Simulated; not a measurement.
The numbers below are computed, except where a source is named.
Problem. Coulomb parameter of the 5d shell of the osmium ion Os3+ in the model configuration [Xe] 4f14 5d4 6s1, as a second difference U = [E(n + 0.5) + E(n - 0.5) - 2 E(n)] / (0.5)^2 with all orbitals relaxed. "Bare": the charge of the atom changes with n. "Screened": the 6s shell takes up the change at fixed total charge, which measures U(5d,5d) + U(6s,6s) - 2 U(5d,6s). Level of theory: scalar-relativistic Kohn-Sham, SCAN, spin-unpolarised, spherical densities, finite nucleus; meta-GGA in the generalised Kohn-Sham scheme; Fermi nuclear charge, rms radius 5.4126 fm (a radial shooting solver on a logarithmic mesh with Libxc functionals). Estimate both.

Solution. U(bare) = 12.868 eV, U(screened by 6s) = 0.511 eV, against the Slater integral F0(5d,5d) = 15.610 eV with frozen orbitals.

Run times: 5 timed runs behind this took 0.14 s of wall time each, on one thread (processor not recorded).
